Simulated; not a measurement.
**Ligand exchange: B(CH3)(SiH3)2 + C2H8SeSi → B(SiH3)3 + C3H8Se**

Species: B(CH3)(SiH3)2, singlet; C2H8SeSi `CC[Se][SiH3]`, singlet; B(SiH3)3, singlet; C3H8Se `CC[Se]C`, singlet. The partners trade CH3 for SiH3: B–CH3 and Se–SiH3 bonds give way to B–SiH3 and Se–CH3.

Shapes, held fixed at every level: PBE0-D4/def2-TZVP. Flexible molecules stand in one conformer, not always the lowest. Programs: an electronic-structure code. The zero-point and thermal change to 298 K, harmonic and unscaled (PBE0-D4/def2-TZVP), is +0.4 kJ/mol.

| level | kind | ΔH(298 K) (kJ/mol) | less CCSD(T)/def2-TZVPP | core time (sum over the molecules) |
| --- | --- | --- | --- | --- |
| BHLYP-D4/def2-TZVPP | global hybrid | +112.8 | +7.6 | 51 s |
| r2SCAN0-D4/def2-TZVPP | global hybrid | +113.8 | +8.6 | 79 s |
| wB97X-V/def2-TZVPP | range-separated hybrid | +108.2 | +3.0 | 2.1 min |
| CCSD(T)/def2-SVP | coupled cluster or CI | +110.5 | +5.3 | 87 s |
| CCSD/def2-SVP | coupled cluster or CI | +111.4 | +6.2 | – |
| CCSD/def2-TZVPP | coupled cluster or CI | +106.0 | +0.8 | – |
| CCSD(T)/def2-TZVPP | coupled cluster or CI | +105.2 | 0.0 | 39 min |

The highest level, CCSD(T)/def2-TZVPP, gives ΔH(298 K) = +105.2 kJ/mol; the levels span +105.2 to +113.8. The column of differences is taken from that level and isn't an error. No measured value is set beside it here. Relativity is left out for Se. Outer-core shells of Se are correlated in most correlated rows, in sets that cover them unevenly. Core time is wall time times threads, on shared x86 and Arm servers, and rough.

Time and hardware: 24 timed runs behind this (inputs of 12 to 13 atoms) needed 2.7 s to 4 min of wall time each (median 7 s), on 2 to 4 threads of various AMD EPYC and Arm Neoverse processors, plus one NVIDIA H100 GPU for 5 of the runs. The hosts and some GPUs were shared, so the times are rough. The program was a development build.
